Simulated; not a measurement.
`N#[C][Ge]([F])([F])[Cl]` + NH₃ → `[NH2][Ge]([F])([F])[Cl]` + `C#N`  (ligand exchange at a Ge–C bond)

Gas-phase electronic energies from the program, PBE0-D4/def2-TZVP geometries. CCSD(T)/CBS adds triple-zeta CCSD(T) − MP2 to the extrapolated MP2 energy (def2 sets, frozen cores). This one scheme is used for every species. Functionals use def2-TZVPP. B3LYP here is the variant with VWN-RPA as its local correlation; programs differ in this. HSE06 is defined as in plane-wave codes. For Ge outer-core shells are correlated without core-valence functions, which leaves a few kJ/mol of doubt a bond. Scalar relativity is left out up to krypton. Each species was taken in one conformer, which may not be the lowest.

```json
{"level": "PBE-D4", "ΔE (kcal/mol)": "-6.1", "difference from CCSD(T)/CBS": "1.4"}
{"level": "revPBE-D4", "ΔE (kcal/mol)": "-5.9", "difference from CCSD(T)/CBS": "1.6"}
{"level": "BLYP-D4", "ΔE (kcal/mol)": "-6.4", "difference from CCSD(T)/CBS": "1.1"}
{"level": "r2SCAN-D4", "ΔE (kcal/mol)": "-7.1", "difference from CCSD(T)/CBS": "0.4"}
{"level": "B97M-V", "ΔE (kcal/mol)": "-5.9", "difference from CCSD(T)/CBS": "1.6"}
{"level": "PBE0-D4", "ΔE (kcal/mol)": "-6.9", "difference from CCSD(T)/CBS": "0.6"}
{"level": "B3LYP-D4", "ΔE (kcal/mol)": "-7.1", "difference from CCSD(T)/CBS": "0.4"}
{"level": "r2SCANh-D4", "ΔE (kcal/mol)": "-7.4", "difference from CCSD(T)/CBS": "0.1"}
{"level": "r2SCAN0-D4", "ΔE (kcal/mol)": "-7.7", "difference from CCSD(T)/CBS": "-0.2"}
{"level": "HSE06-D4", "ΔE (kcal/mol)": "-6.9", "difference from CCSD(T)/CBS": "0.6"}
{"level": "BHLYP-D4", "ΔE (kcal/mol)": "-7.9", "difference from CCSD(T)/CBS": "-0.4"}
{"level": "CAM-B3LYP-D4", "ΔE (kcal/mol)": "-8.0", "difference from CCSD(T)/CBS": "-0.5"}
{"level": "ωB97X-V", "ΔE (kcal/mol)": "-7.6", "difference from CCSD(T)/CBS": "-0.1"}
{"level": "ωB97M-V", "ΔE (kcal/mol)": "-7.4", "difference from CCSD(T)/CBS": "0.1"}
{"level": "B2PLYP", "ΔE (kcal/mol)": "-6.9", "difference from CCSD(T)/CBS": "0.6"}
{"level": "PBE", "ΔE (kcal/mol)": "-6.0", "difference from CCSD(T)/CBS": "1.5"}
{"level": "revPBE", "ΔE (kcal/mol)": "-5.3", "difference from CCSD(T)/CBS": "2.2"}
{"level": "BLYP", "ΔE (kcal/mol)": "-6.2", "difference from CCSD(T)/CBS": "1.3"}
{"level": "r2SCAN", "ΔE (kcal/mol)": "-7.1", "difference from CCSD(T)/CBS": "0.4"}
{"level": "PBE0", "ΔE (kcal/mol)": "-6.9", "difference from CCSD(T)/CBS": "0.6"}
{"level": "B3LYP", "ΔE (kcal/mol)": "-7.0", "difference from CCSD(T)/CBS": "0.5"}
{"level": "r2SCANh", "ΔE (kcal/mol)": "-7.4", "difference from CCSD(T)/CBS": "0.1"}
{"level": "HSE06", "ΔE (kcal/mol)": "-6.9", "difference from CCSD(T)/CBS": "0.6"}
{"level": "BHLYP", "ΔE (kcal/mol)": "-8.0", "difference from CCSD(T)/CBS": "-0.5"}
{"level": "CAM-B3LYP", "ΔE (kcal/mol)": "-8.0", "difference from CCSD(T)/CBS": "-0.5"}
{"level": "LC-ωPBE", "ΔE (kcal/mol)": "-8.0", "difference from CCSD(T)/CBS": "-0.5"}
{"level": "RPA@PBE/def2-TZVPP", "ΔE (kcal/mol)": "-5.6", "difference from CCSD(T)/CBS": "1.9"}
{"level": "HF/def2-SVP", "ΔE (kcal/mol)": "-9.4", "difference from CCSD(T)/CBS": "-1.9"}
{"level": "MP2/def2-SVP", "ΔE (kcal/mol)": "-7.7", "difference from CCSD(T)/CBS": "-0.2"}
{"level": "CCSD/def2-SVP", "ΔE (kcal/mol)": "-8.0", "difference from CCSD(T)/CBS": "-0.5"}
{"level": "CCSD(T)/def2-SVP", "ΔE (kcal/mol)": "-7.5", "difference from CCSD(T)/CBS": "0.0"}
{"level": "HF/def2-TZVPP", "ΔE (kcal/mol)": "-8.5", "difference from CCSD(T)/CBS": "-1.0"}
{"level": "MP2/def2-TZVPP", "ΔE (kcal/mol)": "-6.4", "difference from CCSD(T)/CBS": "1.1"}
{"level": "CCSD/def2-TZVPP", "ΔE (kcal/mol)": "-6.9", "difference from CCSD(T)/CBS": "0.6"}
{"level": "CCSD(T)/def2-TZVPP", "ΔE (kcal/mol)": "-6.4", "difference from CCSD(T)/CBS": "1.1"}
{"level": "HF/def2-QZVPP", "ΔE (kcal/mol)": "-8.5", "difference from CCSD(T)/CBS": "-1.0"}
{"level": "MP2/def2-QZVPP", "ΔE (kcal/mol)": "-7.1", "difference from CCSD(T)/CBS": "0.4"}
{"level": "SCS-MP2/def2-QZVPP", "ΔE (kcal/mol)": "-6.9", "difference from CCSD(T)/CBS": "0.6"}
{"level": "MP2/CBS(def2)", "ΔE (kcal/mol)": "-7.5", "difference from CCSD(T)/CBS": "0.0"}
{"level": "CCSD/CBS(def2)", "ΔE (kcal/mol)": "-8.0", "difference from CCSD(T)/CBS": "-0.5"}
{"level": "CCSD(T)/CBS", "ΔE (kcal/mol)": "-7.5", "difference from CCSD(T)/CBS": "0"}
```

Largest T1 diagnostic among the species: 0.014.

In def2-TZVPP, CCSD(T) changes the Hartree–Fock value by +2.1 kcal/mol (the triples alone add +0.4 kcal/mol) and MP2 changes it by +2.1 kcal/mol. From PBE to PBE0 (25 % exact exchange), in def2-TZVPP and without D4, ΔE moves by −0.9 kcal/mol. Leaving LDA and LC-ωPBE aside and taking each functional with its dispersion term where it has one, the values spread over 2.0 kcal/mol, from CAM-B3LYP-D4 to B97M-V. LDA lies −1.9 kcal/mol from PBE without D4.

CCSD(T)/CBS has its own doubt, a few kJ/mol and more with outer-core shells, so smaller differences from it don't rank the levels.

Wall-clock times of runs on species here (3 to 7 atoms): BLYP-D4/def2-TZVPP single point (4 runs), 0.3 to 0.9 s each on 2 to 4 threads; PBE-D4/def2-TZVPP single point (4 runs), 0.35 to 1.1 s each on 2 to 4 threads; r2SCAN0-D4/def2-TZVPP single point (4 runs), 0.55 to 2.5 s each on 2 to 4 threads; r2SCANh-D4/def2-TZVPP single point (4 runs), 0.65 to 2.6 s each on 2 to 4 threads; CCSD(T)/def2-QZVPP single point (2 runs), 3.6 to 10 s each on 2 threads; PBE0-D4/def2-TZVP vibrational analysis (4 runs), 3.6 to 58 s each on 2 to 4 threads. They ran on various AMD EPYC and Intel Xeon processors (where recorded). Some hosts were shared with other jobs. The program was a development build.
